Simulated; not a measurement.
Species: Db1.25+. Configuration: [Rn] 5f14 6d0.75 7s2 7p1 (fractional occupations, a model configuration). All-electron calculation, scalar-relativistic Kohn-Sham, r2SCAN, spin-unpolarised, spherical densities, finite nucleus; meta-GGA in the generalised Kohn-Sham scheme; Fermi nuclear charge, rms radius 5.96 fm (estimated from 0.836 A^(1/3) + 0.57 fm). Program: a radial shooting solver on a logarithmic mesh with Libxc functionals.

Normalised radial functions P(r) = r R(r), r in bohr:

```
   r/bohr * 5f (the largest magnitude, 1.15, reaches the edge; | marks zero)
 0.002378                             *
 0.003275                             *
  0.00451                             *
 0.006211                             *
 0.008553                             *
  0.01187                             *
  0.01635                             *
  0.02252                             *
  0.03101                             *
   0.0427                             |*
  0.05881                             | *
  0.08164                             |    *
   0.1124                             |         *
   0.1548                             |             *
   0.2132                             |             *
   0.2936                             |     *
   0.4044                    *        |
   0.5569      *                      |
    0.773  *                          |
    1.065        *                    |
    1.466                 *           |
    2.019                        *    |
     2.78                            *|
    3.829                             *
    5.315                             *
     7.32                             *
    10.08                             *
```

5f: eigenvalue -39.233 eV, 1 radial node at r = 0.338 bohr, <r> = 0.893 bohr, 90 % of the charge inside 1.39 bohr.

The calculation behind this needed 0.28 s on one thread (processor not recorded).
